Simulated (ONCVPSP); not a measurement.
**PBE ONCV dataset for palladium (Pd), scalar-relativistic all-electron reference.**

```
Element                 : Pd
Generator               : ONCVPSP 4.0.1
Type                    : optimised norm-conserving Vanderbilt (ONCV)
Functional              : PBE
Relativity              : scalar-relativistic
Frozen core             : [Ar] 3d10 4s2
Valence charge          : 16
Reference configuration : 4p6 4d10
Partial waves           : s scattering state at 0.05 Ha: rc 1.70 bohr, ncon 4, nbas 7, qcut 4.8 1/bohr, 2 projectors, debl 3.8 Ha; 4p: rc 1.60 bohr, ncon 3, nbas 6, qcut 10.3 1/bohr, 2 projectors, debl 3.6 Ha; 4d: rc 1.70 bohr, ncon 5, nbas 10, qcut 9.3 1/bohr, 2 projectors, debl 0.4 Ha
Local potential         : polynomial inside 1.45 bohr (lpopt 1, dvloc0 0 Ha)
Core correction         : none
```

All-electron outer shells of the reference configuration (PBE, scalar-relativistic, ld1.x):

```
shell  level (eV)  outermost node (bohr)  outermost maximum (bohr)
   4p      -51.20                   0.46                      0.91
   4d       -4.05                   0.45                      1.10
```

(1) Does the generator finish with these settings?

Answers

(1) No. ONCVPSP 4.0.1 stopped with "optimize: ERROR ps0norm > uunorm, code will stop": the continuity conditions at rc already need more norm inside rc than the all-electron wave has, so norm conservation cannot be met. It happened in the s channel.

Time and hardware: the ONCVPSP run behind this lasted 0.36 s of wall time on one thread (processor not recorded).
